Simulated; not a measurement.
All-electron atom: No+ in [Rn] 5f14 7s0.5 7p0.5 (fractional occupations, a model configuration).

All-electron calculation, scalar-relativistic Kohn-Sham, SCAN, spin-unpolarised, spherical densities, finite nucleus; meta-GGA in the generalised Kohn-Sham scheme; Fermi nuclear charge, rms radius 5.9 fm (estimated from 0.836 A^(1/3) + 0.57 fm). Program: a radial shooting solver on a logarithmic mesh with Libxc functionals.

Energy parts (eV):
| part | energy |
|---|---|
| total | -994486.42 |
| kinetic | 1229061.54 |
| electron-nucleus | -2572070.75 |
| Hartree | 364107.97 |
| exchange-correlation | -15585.19 |

Orbitals (lengths in bohr, moments of r in powers of bohr):
orbital,occ.,eigenvalue (eV),<r>
1s,2,-150097.3,0.01161
2s,2,-29290.77,0.04867
2p,6,-23312.76,0.04691
3s,2,-7651.235,0.1260
3p,6,-6024.969,0.1328
3d,10,-4831.210,0.1217
4s,2,-2073.468,0.2701
4p,6,-1543.477,0.2956
4d,10,-1086.310,0.3055
4f,14,-631.3162,0.2946
5s,2,-485.4084,0.5465
5p,6,-315.1955,0.6206
5d,10,-156.8566,0.7143
6s,2,-71.3653,1.215
6p,6,-34.0371,1.566
5f,14,-14.0364,1.050
7s,0.5,-10.2199,3.410
7p,0.5,-5.5229,4.906

The highest occupied level is 7p at -5.523 eV. The density falls to 0.001 e/bohr^3 at r = 4.41 bohr. Summed over all electrons, <r^2> = 71.83 bohr^2, which gives a Langevin (diamagnetic) susceptibility term of -56.9 x 10^-6 cm^3/mol. The electron density at the nucleus is 1.636e+07 e/bohr^3 (large components only).

Timing: the run behind this took 0.24 s of wall time on one thread of Arm Neoverse N1. The host was shared with other jobs.
